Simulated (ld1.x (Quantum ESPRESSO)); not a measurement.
**Building the ultrasoft potential for platinum (PW91, fully relativistic).**

* Element: Pt
* Generator: ld1.x (Quantum ESPRESSO) 7.5
* Type: ultrasoft
* Functional: PW91
* Relativity: fully relativistic
* Frozen core: [Xe]
* Valence charge: 24
* Reference configuration: 4f14 5d9 6s0 6p0 (charge +1)
* Partial waves: 6s (bound, empty): rcut 1.85, rcutus 2.10 bohr; 6s channel at 1.1 Ry: rcut 1.85, rcutus 2.10 bohr; 6p (bound, empty): rcut 3.00, rcutus 3.55 bohr; 6p channel at 1.6 Ry: rcut 3.00, rcutus 3.55 bohr; 5d (bound): rcut 2.00, rcutus 2.60 bohr; 5d channel at -0.2 Ry: rcut 2.00, rcutus 2.60 bohr; 4f (bound): rcut 0.85, rcutus 1.00 bohr; 4f channel at -2.8 Ry: rcut 0.85, rcutus 1.00 bohr
* Local potential: all-electron potential smoothed inside 2.10 bohr (lloc = -1)
* Core correction: a·sin(br)/r model core inside 0.60 bohr
* Augmentation charge: PSQ, inside the norm-conserving radii

Open shells are filled in proportion to 2j + 1 (rel_dist='average').

All-electron outer shells of the reference configuration (PW91, scalar-relativistic, ld1.x):

| shell | level (eV) | outermost node (bohr) | outermost maximum (bohr) |
| --- | --- | --- | --- |
| 5s | -110.18 | 0.49 | 0.87 |
| 4f | -78.39 | – | 0.38 |
| 5p | -64.39 | 0.53 | 0.98 |
| 5d | -14.38 | 0.57 | 1.26 |
| 6s | -12.97 | 1.14 | 2.30 |
| 6p | -6.77 | 1.35 | 3.10 |

Calculated quality:

* Configuration tests: test run stopped at test 5 of 7 (negative rho), 4 before it not solved; not counted: 4f14 5d9 6s1 6p0 (solver errors, printed error -8035 eV); 4f14 5d10 6s0 6p0 (solver errors, printed error -8029 eV); 4f14 5d8 6s0 6p0 (solver errors, printed error -7487 eV); 1 more
* Density cutoff estimated by the generator: 868 Ry

The ghost test of this file was not conclusive.

Generation and tests took about 7.3 s on one core of a shared server CPU.
